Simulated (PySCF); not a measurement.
## Ionisation energy along the 11-electron series

Calculated with PySCF 2.14 and a two-component X2C-1e Hamiltonian (Gaussian nucleus, no Breit or QED terms), each ion in its own even-tempered basis scaled to its charge; GMP2 freezes 1s2 and drops the highest virtual spinors. Values in eV. NIST values: (m) measured, (s) semi-empirical, (t) theoretical.

```
  ion  configuration  GHF (spin-free)  GMP2 (spin-free)  GHF (screened spin-orbit)  GMP2 (screened spin-orbit)             NIST
Rn⁷⁵⁺       [Ne] 3s1          10298.8           10299.7                    10297.1                     10298.0  10290 ± 100 (t)
Fr⁷⁶⁺       [Ne] 3s1          10597.6           10598.4                    10595.7                     10596.6  10590 ± 110 (t)
Ra⁷⁷⁺       [Ne] 3s1          10902.2           10903.1                    10900.2                     10901.1  10890 ± 120 (t)
```

Between Z = 86 and Z = 88 the GMP2 (screened spin-orbit) value grows as Z to the power 2.48.
